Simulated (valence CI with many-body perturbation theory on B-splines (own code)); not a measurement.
The numbers below are computed, except where a source is named.
# Rf³³⁺: input, log and results

The program does CI of the valence electrons with many-body perturbation theory for a frozen closed Dirac-Fock core.

Command, and the settings that its task file holds:

```sh
python run_cv.py task.json out
```

```
atom Rf  Z=104  mass_number=267  rms_radius_fm=5.9532
core [Xe] 4f14
valence 5d4
avg = 1
basis = S
breit = 1
cap = 10000
capref = 1200
cscale = 1
de = 0.0
dress = 0
eps = 2e-08
extrap = 1
h = 0.27
hh = 1
l2 = 3
lcore = 6
maxit = 60
n2 = 5
natural = 1
nlev = 20
nno = [3, 3, 3, 3, 1]
nroot = 26
nsp = [3, 3, 2, 2, 0]
pt2 = 1
qed = 1
rpa = 1
s1 = 1
s2 = 1
s3 = 1
screen = 1
tol = 2e-05
whole = 1
```

Task: What became of the run, and why?

Result: It gave no result: the electrons of core and valence do not add up to the charge. The program said: "core and valence hold 72 electrons, the ion has 71".
